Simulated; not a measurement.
All-electron atom: Cm II in [Rn] 5f7 7s2 (the NIST ground configuration).

All-electron calculation, Dirac Kohn-Sham, HCTH/407, spin-unpolarised, spherical densities, point nucleus; open shells fill j = l - 1/2 first. Program: a radial shooting solver on a logarithmic mesh with Libxc functionals.

Energy parts (hartree):
| part | energy |
|---|---|
| total | -31382.0026 |
| kinetic | 39513.6375 |
| electron-nucleus | -81964.0004 |
| Hartree | 11602.8482 |
| exchange-correlation | -534.4879 |

Orbitals (lengths in bohr, moments of r in powers of bohr):
1s1/2: occ. 2; eigenvalue (hartree) -4726.690; <r^2> 0.0002311
2s1/2: occ. 2; eigenvalue (hartree) -898.1575; <r^2> 0.003380
2p1/2: occ. 2; eigenvalue (hartree) -867.0946; <r^2> 0.002308
2p3/2: occ. 4; eigenvalue (hartree) -692.7763; <r^2> 0.003468
3s1/2: occ. 2; eigenvalue (hartree) -230.2291; <r^2> 0.02191
3p1/2: occ. 2; eigenvalue (hartree) -216.1496; <r^2> 0.01960
3p3/2: occ. 4; eigenvalue (hartree) -175.5077; <r^2> 0.02567
3d3/2: occ. 4; eigenvalue (hartree) -153.6958; <r^2> 0.01914
3d5/2: occ. 6; eigenvalue (hartree) -145.6518; <r^2> 0.02074
4s1/2: occ. 2; eigenvalue (hartree) -60.45582; <r^2> 0.1006
4p1/2: occ. 2; eigenvalue (hartree) -54.04026; <r^2> 0.09983
4p3/2: occ. 4; eigenvalue (hartree) -43.19793; <r^2> 0.1263
4d3/2: occ. 4; eigenvalue (hartree) -33.13123; <r^2> 0.1242
4d5/2: occ. 6; eigenvalue (hartree) -31.16566; <r^2> 0.1324
4f5/2: occ. 6; eigenvalue (hartree) -17.88830; <r^2> 0.1227
4f7/2: occ. 8; eigenvalue (hartree) -17.35650; <r^2> 0.1266
5s1/2: occ. 2; eigenvalue (hartree) -14.00358; <r^2> 0.4202
5p1/2: occ. 2; eigenvalue (hartree) -11.43114; <r^2> 0.4520
5p3/2: occ. 4; eigenvalue (hartree) -8.72500; <r^2> 0.5725
5d3/2: occ. 4; eigenvalue (hartree) -4.97826; <r^2> 0.7056
5d5/2: occ. 6; eigenvalue (hartree) -4.57387; <r^2> 0.7560
6s1/2: occ. 2; eigenvalue (hartree) -2.34715; <r^2> 2.015
6p1/2: occ. 2; eigenvalue (hartree) -1.58384; <r^2> 2.504
6p3/2: occ. 4; eigenvalue (hartree) -1.13938; <r^2> 3.398
5f5/2: occ. 6; eigenvalue (hartree) -0.57242; <r^2> 1.744
5f7/2: occ. 1; eigenvalue (hartree) -0.52006; <r^2> 1.860
7s1/2: occ. 2; eigenvalue (hartree) -0.38390; <r^2> 13.83

The highest occupied level is 7s1/2 at -10.446 eV. The density falls to 0.001 e/bohr^3 at r = 4.81 bohr. For comparison, the ionisation energy in NIST's Atomic Spectra Database is 12.4 eV (semi-empirical). In exact Kohn-Sham theory the highest level is minus the ionisation energy, but local and semilocal functionals leave it too shallow, through self-interaction and a potential that decays too fast; potentials with the right tail come closer.

Beside tabulated values, note that spin-unpolarised runs miss the spin-polarisation part of the exchange energy of open shells.

Cost: the run behind this needed 0.34 s of wall time on one thread (processor not recorded).
